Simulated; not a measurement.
Consider the cleavage of the Si–Si bond: `C[SiH](F)[SiH2]F` + `N[SiH](O)F` → `O[SiH](F)N[SiH2]F` + `C[SiH2]F`.

Isolated molecules relaxed with PBE0-D4/def2-TZVP; ΔE leaves out vibrations. CCSD(T)/CBS adds triple-zeta CCSD(T) − MP2 to the extrapolated MP2 energy (def2 sets, frozen cores). This one scheme is used for every species. One conformer a species, not always the lowest.

| species | HF/def2-QZVPP energy (Eh) |
| --- | --- |
| `C[SiH](F)[SiH2]F` | -818.40200 |
| `N[SiH](O)F` | -520.32087 |
| `O[SiH](F)N[SiH2]F` | -909.44923 |
| `C[SiH2]F` | -429.31530 |

Problem. Work out ΔE.

Solution. ΔE = (-909.44923) + (-429.31530) − (-818.40200) − (-520.32087) = -0.04166 Eh = -109.4 kJ/mol. CCSD(T)/CBS gives -96.5 kJ/mol.

Largest T1 diagnostic among the species: 0.012.

From BLYP to BHLYP (50 % exact exchange), in def2-TZVPP and without D4, ΔE moves by −15.8 kJ/mol. Leaving LDA and LC-ωPBE aside and taking each functional with its dispersion term where it has one, the values, not all of them listed here, spread over 25.3 kJ/mol, from BHLYP-D4 to PBE-D4. LDA lies −7.1 kJ/mol from PBE without D4.

Wall times of runs on species here: PBE0-D4/def2-TZVP vibrational analysis (3 runs), 59 s to 2.2 min each. They ran on 2 to 4 threads of AMD EPYC 7R13 or Arm Neoverse V1. Shared hosts; development build.
